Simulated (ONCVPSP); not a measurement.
## protactinium: excitation energies, all-electron against ONCV

protactinium (Pa), optimised norm-conserving Vanderbilt (ONCV), made with ONCVPSP 4.0.1 (PBE, scalar-relativistic). Core [Xe] 4f14 5d10, reference 5f2 6s2 6p6 6d1 (charge +2). Waves: 6s: rc 2.40 bohr, ncon 4, nbas 7, qcut 4.4 1/bohr, 2 projectors, debl 1 Ha; 6p: rc 2.30 bohr, ncon 4, nbas 8, qcut 6.3 1/bohr, 2 projectors, debl 2 Ha; 6d: rc 4.00 bohr, ncon 4, nbas 8, qcut 3.8 1/bohr, 2 projectors, debl 0.6 Ha; 5f: rc 1.95 bohr, ncon 4, nbas 9, qcut 8.5 1/bohr, 2 projectors, debl 3.3 Ha. Local part: polynomial inside 1.70 bohr (lpopt 5, dvloc0 0 Ha). Core correction: Teter function, fcfact 2.25, rcfact 1.5.

In the s channel the program set the typed energies aside and used -2.151, 0.050 Ha.

Energies are relative to the spin-unpolarised reference configuration 5f2 6s2 6p6 6d1; without spin polarisation the order of configurations can differ from experiment.

| valence configuration | charge | ΔE all-electron (eV) | error AE − PS (meV) |
| --- | --- | --- | --- |
| 5f2 6s2 6p6 6d1 7s2 | 0 | -18.414 | +6.0 |
| 5f2 6s2 6p6 6d1 7s1 | +1 | -11.825 | +5.4 |
| 5f2 6s2 6p6 6d0 | +3 | 17.887 | -10 |
| 5f2 6s2 6p6 6d1 7p1 | +1 | -7.954 | +4.1 |

Note: no bound ghost flagged; GHOST(+) flagged for s at 23.5 eV, p at 125.8 eV.

Timing: the ONCVPSP run behind this took 10 s on one thread (processor not recorded).
